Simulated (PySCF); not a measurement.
Species: [RuCp(CO)2(NCH)]+, C8H6NO2Ru (charge +1 and singlet state).
SMILES: `C#[N]->[Ru+2]1234(<-[C-]#[O+])(<-[C-]#[O+])<-[cH]5[cH]->1[cH]->2[cH-]->3[cH]->45`

Computed, not measured: PySCF 2.14.0, density-fitted response routines, TDDFT CAM-B3LYP/def2-SVPD, vertical, gas phase, core orbitals frozen in the response, def2 core potentials past Kr. Geometry: PBE0-D3(BJ)/def2-SVP; no solvent, vibrations or thermal averaging. Spin–orbit coupling is left out.

Q: What does the calculation give for the low-lying excited states?

A: 

```tsv
state	E (eV)	λ (nm)	ν̃ (cm⁻¹)	f	|μ| (D)	main configurations (H = HOMO, L = LUMO)
S1	4.10	302.6	33050	0.0022	0.37	H→L (82%)
S2	4.47	277.5	36030	0.0024	0.38	H-2→L (38%), H-1→L (33%), H→L+1 (14%)
S3	4.66	266.3	37550	0.023	1.15	H→L+1 (62%), H-1→L (12%)
S4	4.97	249.2	40120	0.0000	0.05	H-1→L+1 (79%)
S5	5.02	246.8	40520	0.0085	0.67	H-2→L (44%), H-1→L (37%)
S6	5.19	239.1	41820	0.0001	0.07	H-2→L+1 (76%)
S7	5.59	221.7	45110	0.011	0.71	H→L+2 (71%), H→L+4 (15%)
S8	5.72	216.7	46140	0.0010	0.21	H→L+5 (46%), H→L+4 (23%)
S9	5.78	214.4	46640	0.0029	0.36	H-1→L+4 (20%), H-1→L+2 (18%), H→L+6 (15%)
S10	5.93	209.0	47860	0.0010	0.21	H→L+4 (47%), H→L+5 (25%), H→L+2 (10%)
```

Triplets, Tamm–Dancoff:

```json
{"state": "T1", "E (eV)": "3.58", "λ (nm)": "346.1", "main configurations (H = HOMO, L = LUMO)": "H→L (86%)"}
{"state": "T2", "E (eV)": "3.97", "λ (nm)": "312.0", "main configurations (H = HOMO, L = LUMO)": "H-1→L (32%), H→L+1 (30%), H-2→L (21%)"}
{"state": "T3", "E (eV)": "4.07", "λ (nm)": "304.6", "main configurations (H = HOMO, L = LUMO)": "H→L+1 (48%), H-1→L (28%)"}
{"state": "T4", "E (eV)": "4.41", "λ (nm)": "281.1", "main configurations (H = HOMO, L = LUMO)": "H-2→L (60%), H-1→L (25%)"}
```

The lowest singlet lies at 4.10 eV (303 nm, ultraviolet) and is very weak; its leading configuration is HOMO→LUMO (82%). The most intense listed level is S3 at 4.66 eV (266 nm, f = 0.023), 0.56 eV above S1. For S1 the Löwdin share of ruthenium is 48% in HOMO and 43% in LUMO. The listed states span 1.84 eV, and the widest gap between neighbours is 0.41 eV (S6 to S7). Weighted by f, the mean energy of these states is 4.98 eV. Only the lowest 10 singlets were computed, as vertical energies without vibronic structure.

Hardware: one thread of an Arm Neoverse V1, shared host with 32 logical CPUs at a one-minute load of 11. Cost: 3.3 min wall (grids of density and orbitals included), 1.9 GiB resident at most.
